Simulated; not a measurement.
Reactions of `[BH2][GeH2][CH3]`.

Isolated molecules relaxed with PBE0-D4/def2-TZVP; ΔE leaves out vibrations. CCSD(T)/CBS is the MP2 limit (def2-TZVPP, def2-QZVPP) plus CCSD(T) − MP2 in def2-TZVPP, frozen cores. This one scheme is used for every species. DFT in def2-TZVPP. B3LYP here is the variant with VWN-RPA as its local correlation; programs differ in this. Elements past krypton have def2 core potentials. For Br, Ga, Ge, Te outer-core shells are correlated without core-valence functions, which leaves a few kJ/mol of doubt a bond. Scalar relativity is left out up to krypton. One conformer a species, not always the lowest.

```json
{"reaction": "`[BH2][GeH2][CH3]` + `C=C(O)F` → `C=[C](F)[GeH2][CH3]` + `BO`", "PBE0-D4 (eV)": "-1.80", "B3LYP-D4 (eV)": "-1.92", "ωB97M-V (eV)": "-1.92"}
{"reaction": "`[BH2][GeH2][CH3]` + HCl → `[CH3][GeH2][Cl]` + BH₃", "PBE0-D4 (eV)": "-0.89", "B3LYP-D4 (eV)": "-0.96", "ωB97M-V (eV)": "-0.97"}
{"reaction": "`[BH2][GeH2][CH3]` + `CO[Si](C)(O)F` → `B[Si](O)(F)OC` + `[CH3][GeH2][CH3]`", "PBE0-D4 (eV)": "0.40", "B3LYP-D4 (eV)": "0.38", "ωB97M-V (eV)": "0.42"}
{"reaction": "`[BH2][GeH2][CH3]` + `CC[SiH](F)Br` → `[CH3][GeH2][Br]` + `B[SiH](F)CC`", "PBE0-D4 (eV)": "0.27", "B3LYP-D4 (eV)": "0.25", "ωB97M-V (eV)": "0.31"}
{"reaction": "`[BH2][GeH2][CH3]` + `C/C=C(\\N)O` → `[BH2][GeH]([CH3])[CH3]` + `C=C(N)O`", "PBE0-D4 (eV)": "-0.31", "B3LYP-D4 (eV)": "-0.32", "ωB97M-V (eV)": "-0.34"}
{"reaction": "`[BH2][GeH2][CH3]` + `CC[NH][GaH2]` → `B[NH][GaH2]` + `C[CH2][GeH2][CH3]`", "PBE0-D4 (eV)": "-2.04", "B3LYP-D4 (eV)": "-2.07", "ωB97M-V (eV)": "-2.12"}
{"reaction": "`[BH2][GeH2][CH3]` + `OC(O)O` → `BOC(O)O` + `[CH3][GeH3]`", "PBE0-D4 (eV)": "-1.56", "B3LYP-D4 (eV)": "-1.66", "ωB97M-V (eV)": "-1.64"}
{"reaction": "`[BH2][GeH2][CH3]` + `COC1=CC1` → `[CH3][GeH2][C]1=CC1` + `BOC`", "PBE0-D4 (eV)": "-2.16", "B3LYP-D4 (eV)": "-2.25", "ωB97M-V (eV)": "-2.29"}
{"reaction": "`[BH2][GeH2][CH3]` + `[CH3][Al]([SiH3])[Cl]` → `[BH2][GeH2][SiH3]` + `[CH3][Al]([CH3])[Cl]`", "PBE0-D4 (eV)": "-0.39", "B3LYP-D4 (eV)": "-0.42", "ωB97M-V (eV)": "-0.45"}
{"reaction": "`[BH2][GeH2][CH3]` + `CC[Te]C` → `C[CH2][GeH2][CH3]` + `B[Te]C`", "PBE0-D4 (eV)": "-1.22", "B3LYP-D4 (eV)": "-1.17", "ωB97M-V (eV)": "-1.18"}
```

(1) Give the CCSD(T)/CBS values in the same order. (Best estimate.)

Largest T1 diagnostic: 0.015, for `B[Te]C`.

## Answers

(1) Computed: -1.96, -0.90, 0.40, 0.35, -0.33, -2.07, -1.57, -2.32, -0.40, -1.18 eV.

Wall times of runs on species here (2 to 14 atoms): PBE0-D4/def2-TZVPP single point (30 runs), 0.2 to 6.5 s each on 2 to 4 threads, plus one NVIDIA H100 GPU for 2 of the runs; wB97M-V/def2-TZVPP single point (30 runs), 0.8 to 22 s each on 2 to 4 threads, plus one NVIDIA H100 GPU for 2 of the runs; PBE0-D4/def2-TZVP relaxation (30 runs), 0.65 s to 1.7 min each on 2 to 4 threads, plus one NVIDIA H100 GPU for 3 of the runs; PBE0-D4/def2-TZVP vibrational analysis (20 runs), 1.5 s to 5.7 min each on 2 to 4 threads. They ran on various AMD EPYC, Arm Neoverse and Intel Xeon processors (where recorded). Some hosts and some GPUs were shared, and the program was a development build.
